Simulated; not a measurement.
Reactions of C$_{5}$H$_{12}$O, SMILES `CCCCCO`.

Program: an electronic-structure code. Geometries: PBE0-D4/def2-TZVP. ΔE: electronic, gas phase. CBS: MP2 limit from def2 TZ/QZ plus the TZ coupled-cluster correction, frozen cores. This one scheme is used for every species. Functionals use def2-TZVPP. For Sc outer-core shells are correlated without core-valence functions, which leaves a few kJ/mol of doubt a bond. Scalar relativity is left out up to krypton. One conformer a species, not always the lowest.

| reaction | CCSD(T)/CBS(def2) (kcal/mol) |
| --- | --- |
| `CCCCCO` + `[OH][Sc]([OH])[OH]` → `C[O][Sc]([OH])[OH]` + `CCCCO` | 11.7 |
| `CCCCCO` + `FC[SiH3]` → `OCC(F)[SiH3]` + `CCCC` | ? |
| `CCCCCO` + `BO` → `BOCO` + `CCCC` | 4.1 |
| `CCCCCO` + H–F → `CCCF` + `CCO` | 9.7 |

**Question.** Fill in the missing values. (Best estimate.)

**Answer.** Computed: `CCCCCO` + `FC[SiH3]` → `OCC(F)[SiH3]` + `CCCC`: -4.5 kcal/mol.

Largest T1 diagnostic: 0.016, for `[OH][Sc]([OH])[OH]`.

Wall-clock times of runs on species here: PBE0-D4/def2-TZVP vibrational analysis (10 runs), 1.2 s to 3.7 min each. They ran on 2 to 4 threads of various Arm Neoverse and Intel Xeon processors (where recorded). Some shared hosts; development build.
